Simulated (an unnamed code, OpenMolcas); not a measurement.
C5H9NO (N-methylpyrrolidone (NMP)): methods side by side

The species is C5H9NO (16 atoms), meant as a singlet with charge 0. SMILES: `CN1CCCC1=O`. The coordinates come from a PBE0-D4/def2-TZVP relaxation. This is one conformer, not always the lowest.

Quantity: the HOMO–LUMO gap, in eV. The values are calculated.

| level | kind | program | value (eV) |
| --- | --- | --- | --- |
| HF/6-31G* (spherical functions) | Hartree–Fock | unnamed code | 15.45 |
| SVWN5/6-31G* (spherical functions) | LDA | unnamed code | 5.31 |
| PBE/6-31G* (spherical functions) | GGA | OpenMolcas | 5.35 |
| M06-L/6-31G* (spherical functions) | meta-GGA | OpenMolcas | 5.94 |
| B3LYP/6-31G* (Cartesian functions) | global hybrid | OpenMolcas | 7.44 |
| CAM-B3LYP/6-31G* (spherical functions) | range-separated hybrid | unnamed code | 10.51 |
| wB97X/6-31G* (spherical functions) | range-separated hybrid | unnamed code | 12.61 |
| B2PLYP/6-31G* (spherical functions) | double hybrid | unnamed code | 10.72 |

The values span 5.31 to 15.45 eV. Orbital gaps aren't excitation energies, and those of double hybrids come from the SCF part alone; they tend to grow with the share of exact exchange.

Wall-clock times with 16 atoms in the input: unnamed code (5 runs), 8.7 to 60 s each on one thread of Arm Neoverse V2. The hosts were shared with other jobs. The unnamed code was a development build.
